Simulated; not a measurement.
Results of a calculation; reference values are marked as such.
All-electron atom: neutral plutonium in [Rn] 5f6 7s1 7p1 (not the ground configuration).

Code: a radial shooting solver on a logarithmic mesh with Libxc functionals. Model: non-relativistic Kohn-Sham, LDA (Slater exchange, Perdew-Wang correlation), spin-polarised, spherical densities, point nucleus; open shells are filled with parallel spins first (spin-orbit coupling, left out, can overturn this in heavy ions); relativity is left out, which matters for an element this heavy.

Energy parts (hartree):
| part | energy |
|---|---|
| total | -27002.7517 |
| kinetic | 26995.4281 |
| electron-nucleus | -64078.1213 |
| Hartree | 10520.7868 |
| exchange-correlation | -440.8453 |

Orbitals (lengths in bohr, moments of r in powers of bohr):
| orbital | occ. | eigenvalue (hartree) | <r> | <r^4> |
|---|---|---|---|---|
| 1s up | 1 | -3858.044 | 0.01609 | 3.010e-07 |
| 1s down | 1 | -3858.044 | 0.01609 | 3.010e-07 |
| 2s up | 1 | -671.9809 | 0.06729 | 0.00004693 |
| 2s down | 1 | -671.9776 | 0.06729 | 0.00004692 |
| 2p up | 3 | -650.7724 | 0.05671 | 0.00002903 |
| 2p down | 3 | -650.7703 | 0.05671 | 0.00002903 |
| 3s up | 1 | -170.3965 | 0.1673 | 0.001500 |
| 3s down | 1 | -170.3668 | 0.1673 | 0.001500 |
| 3p up | 3 | -159.9394 | 0.1585 | 0.001297 |
| 3p down | 3 | -159.9118 | 0.1585 | 0.001297 |
| 3d up | 5 | -140.3389 | 0.1372 | 0.0008241 |
| 3d down | 5 | -140.3177 | 0.1372 | 0.0008240 |
| 4s up | 1 | -43.29455 | 0.3559 | 0.02868 |
| 4s down | 1 | -43.27785 | 0.3558 | 0.02865 |
| 4p up | 3 | -38.43262 | 0.3548 | 0.02935 |
| 4p down | 3 | -38.41524 | 0.3548 | 0.02931 |
| 4d up | 5 | -29.34077 | 0.3501 | 0.03017 |
| 4d down | 5 | -29.32140 | 0.3500 | 0.03011 |
| 4f up | 7 | -16.70811 | 0.3352 | 0.02995 |
| 4f down | 7 | -16.68157 | 0.3350 | 0.02984 |
| 5s up | 1 | -9.39092 | 0.7311 | 0.4980 |
| 5s down | 1 | -9.28286 | 0.7295 | 0.4939 |
| 5p up | 3 | -7.48591 | 0.7612 | 0.6014 |
| 5p down | 3 | -7.37277 | 0.7594 | 0.5964 |
| 5d up | 5 | -4.14513 | 0.8441 | 0.9830 |
| 5d down | 5 | -4.02226 | 0.8421 | 0.9784 |
| 5f up | 6 | -0.38424 | 1.241 | 7.619 |
| 5f down | 0 | -0.26489 | 1.279 | 9.580 |
| 6s up | 1 | -1.35903 | 1.647 | 13.33 |
| 6s down | 1 | -1.26868 | 1.670 | 14.19 |
| 6p up | 3 | -0.83628 | 1.864 | 23.28 |
| 6p down | 3 | -0.76192 | 1.900 | 25.19 |
| 7s up | 1 | -0.15297 | 4.606 | 860.2 |
| 7s down | 0 | -0.11308 | 4.802 | 1089 |
| 7p up | 1 | -0.07566 | 5.844 | 2292 |
| 7p down | 0 | -0.04351 | 6.603 | 4167 |

The highest occupied level is 7p up at -2.059 eV. The configuration is held as typed, so some empty levels lie below it. The electron density at the nucleus is 5.992e+05 e/bohr^3. Summed over all electrons, <r^2> = 121.8 bohr^2, which gives a Langevin (diamagnetic) susceptibility term of -96.5 x 10^-6 cm^3/mol. The spin density at the nucleus is 8.242 e/bohr^3 (1s 0.013, 2s -0.374, 3s -0.609, 4s -0.165, 5s -3.352, 6s 4.053, 7s 8.676). Virial ratio -V/T = 2.00027.

Run on one thread of a shared host, so times are rough (Intel(R) Xeon(R) Platinum 8259CL CPU @ 2.50GHz): 0.39 s of CPU time, 0.39 s wall, 15 iterations on 2728 mesh points.
